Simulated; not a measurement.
Someone proposes this structure and relaxes it. [BeH3]−, start shape: trigonal planar.

```xyz
4

Be     0.0000     0.0000     0.0000
H      1.3310     0.0000     0.0000
H     -0.6655     1.1527     0.0000
H     -0.6655    -1.1527     0.0000
```
Charge -1, spin multiplicity 1.

The numbers are results of CCSD(T)/def2-TZVPD, restricted, no frozen orbitals as run, not measurements.

After 4 energy evaluations the energy has fallen by 15.52 kJ/mol and the intended bonds are there, in a shape that is trigonal planar. The end point (D3h): minimum.

Final distances Be1–H2 1.426 Å, Be1–H3 1.426 Å, Be1–H4 1.426 Å; angles at Be1 120, 120, 120°.

Bonds are judged by distance (1.2 times the sum of covalent radii, 1.32 for bridging hydrogen, 1.5 where pieces are held stiffly; atoms across a flat four-ring of two O, N, S or halogen bridges, and doubly bridged s-block atoms, are not joined).
